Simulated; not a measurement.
`CC[O][GeH3]` + `NCS` → `NC[S][GeH3]` + `CCO`  (ligand exchange at a Ge–O bond)

Computed with an electronic-structure code on PBE0-D4/def2-TZVP structures; ΔE is electronic, products minus reactants. CCSD(T)/CBS is the MP2 limit (def2-TZVPP, def2-QZVPP) plus CCSD(T) − MP2 in def2-TZVPP, frozen cores. DFT in def2-TZVPP. HSE06 is defined as in plane-wave codes. For Ge outer-core shells are correlated without core-valence functions, which leaves a few kJ/mol of doubt a bond. Scalar relativity is left out up to krypton. Each species was taken in one conformer, which may not be the lowest.

CCSD(T)/CBS gives -32.1 kJ/mol.

Question: Another level gave -29.8 kJ/mol. Which?
A. revPBE/def2-TZVPP
B. CAM-B3LYP/def2-TZVPP
C. ωB97X-V/def2-TZVPP
D. HSE06-D4/def2-TZVPP

Answer: C. ωB97X-V -29.8, revPBE -34.3, HSE06-D4 -40.4, CAM-B3LYP -23.4 kJ/mol.

Largest T1 diagnostic among the species: 0.011.

In def2-TZVPP, CCSD(T) changes the Hartree–Fock value by −9.5 kJ/mol (the triples alone add −1.7 kJ/mol) and MP2 changes it by −12.2 kJ/mol. At CCSD(T), def2-SVP lies +4.5 kJ/mol from the extrapolated value and def2-TZVPP +2.8 kJ/mol. The D4 term adds −4.8 kJ/mol with B3LYP and −2.4 kJ/mol with PBE0; it sums over pairs of atoms, weighted by their polarisabilities, and B3LYP, whose exchange is more repulsive, gets the larger term.

B3LYP here is the variant with VWN-RPA as its local correlation; programs differ in this.

CCSD(T)/CBS has its own doubt, a few kJ/mol and more with outer-core shells, so smaller differences from it don't rank the levels.

Wall times of runs on species here (8 to 12 atoms): PBE0-D4/def2-TZVPP single point (4 runs), 1.8 to 3.3 s each; wB97X-V/def2-TZVPP single point (4 runs), 4.5 to 9 s each; PBE0-D4/def2-TZVP relaxation (4 runs), 14 to 21 s each; PBE0-D4/def2-TZVP vibrational analysis (4 runs), 53 s to 2.9 min each. They ran on 2 to 4 threads of various Arm Neoverse and Intel Xeon processors (where recorded). Some hosts were shared, and the program was a development build.
